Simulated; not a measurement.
Am+, configuration [Rn] 5f7 7s1. All-electron calculation, Dirac Kohn-Sham, Wu-Cohen GGA, spin-unpolarised, spherical densities, finite nucleus; open shells fill j = l - 1/2 first; Fermi nuclear charge, rms radius 5.9048 fm. Program: a radial shooting solver on a logarithmic mesh with Libxc functionals.

X-ray form factor f0, the Fourier transform of the density (f0(0) = 94):

sin(theta)/lambda (1/angstrom),f0 (electrons)
0.05,92.717
0.1,89.404
0.15,85.047
0.2,80.343
0.25,75.674
0.3,71.254
0.4,63.511
0.5,57.165
0.6,51.862
0.8,43.386
1,36.941
1.25,30.713
1.5,25.728
2,18.661

Timing: the run behind this needed 0.28 s on one thread (processor not recorded).
